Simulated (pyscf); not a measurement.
PySCF, gas phase, ωB97X-D3(BJ)/def2-SVP geometries.

How much does it cost (ΔH, 298 K, ωB97M-D3(BJ)/def2-TZVP) to split O=CH–O–B(OH)–OH at its B–O bond into •O–CH=O + [HO–B–OH]•?

B–O to •O–CH=O + [HO–B–OH]•: 139.9 kcal/mol. The 7 functionals that were run give +124.4 (PBE) to +141.7 kcal/mol (M06-2X). The radicals are drawn with the spin at the cut bond; how far it spreads was not checked. •O–CH=O lies 15.1 kcal/mol over its isomer O=C•–OH (electronic energy, ωB97M-D3(BJ)/def2-TZVP). Other isomers of [HO–B–OH]• were not searched in full and may lie lower.
